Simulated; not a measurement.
Reactions of CH$_{6}$BF$_{2}$NSi (`BC(F)[SiH](N)F`).

Program: an electronic-structure code. Geometries: PBE0-D4/def2-TZVP. ΔE: electronic, gas phase. CBS: MP2 limit from def2 TZ/QZ plus the TZ coupled-cluster correction, frozen cores. This one scheme is used for every species. For Ge outer-core shells are correlated without core-valence functions, which leaves a few kJ/mol of doubt a bond. Scalar relativity is left out up to krypton. One conformer a species, not always the lowest.

Order these by ΔE at CCSD(T)/CBS, lowest first. (An estimate is asked.)
A. `B[C@@H](F)[Si@@H](N)F` + `C=N` → `BN=C` + `N[SiH](F)CF`
B. `B[C@@H](F)[Si@@H](N)F` + `[BH2][AlH][OH]` → `B[O][AlH][BH2]` + `N[SiH](F)CF`
C. `B[C@@H](F)[Si@@H](N)F` + `COC=O` → `BC(=O)OC` + `N[SiH](F)CF`
D. `B[C@@H](F)[Si@@H](N)F` + `[SiH3][GeH3]` → `B[SiH2][GeH3]` + `N[SiH](F)CF`

B (-120.7 kJ/mol), A (-96.9 kJ/mol), C (+18.4 kJ/mol), D (+34.0 kJ/mol).

Largest T1 diagnostic: 0.018, for `BC(=O)OC`.

Wall-clock times of runs on species here: PBE0-D4/def2-TZVP vibrational analysis (10 runs), 11 s to 3.5 min each. They ran on 2 to 4 threads of various Arm Neoverse and Intel Xeon processors (where recorded). Some shared hosts; development build.
